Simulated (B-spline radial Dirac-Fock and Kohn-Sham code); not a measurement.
The computed values come from a radial B-spline solver: Dirac-Fock (average of configuration) total-energy differences with a finite nucleus, the Breit interaction including its frequency dependence, and self-energy and vacuum-polarisation corrections. The model has no electron correlation.

Q: Identify the element and charge state from the binding energies below (tabulated ground configuration; the least bound level is included).

```tsv
level	binding energy (eV)
2p1/2	5801.0
3s	1641.0
3d3/2	1162.1
3d5/2	1147.8
4s	611.7
4p3/2	533.4
4d	441.9
```

A: Cs¹⁷⁺: Z = 55 with 38 electrons, [Kr] 4d2.

Q: Identify the element and charge state from the binding energies below (tabulated ground configuration; the least bound level is included).

```
level  binding energy (eV)
    K             162291.9
   L1              36323.3
   L3              28207.4
   M3              11000.3
   M4              10381.7
   M5              10045.2
   N1               6571.5
```

A: Rf⁷⁵⁺: Z = 104 with 29 electrons, [Ar] 3d10 4s1. The hydrogen-like estimate √(E/Ry) = 109.2 for the K level lies 5.2 above Z (screening lowers it, relativity raises it); the outermost level, at 6571.5 eV, fixes the charge.

Q: An atom or ion in its tabulated ground configuration has these computed binding energies (the last is its least bound level). Which is it?

```
level  binding energy (eV)
   3s               1739.2
3p3/2               1432.3
3d3/2               1116.8
   4s                367.2
4p1/2                295.2
4d3/2                148.7
   6s                10.25
```

A: Sm⁺: Z = 62 with 61 electrons, [Xe] 4f6 6s1.
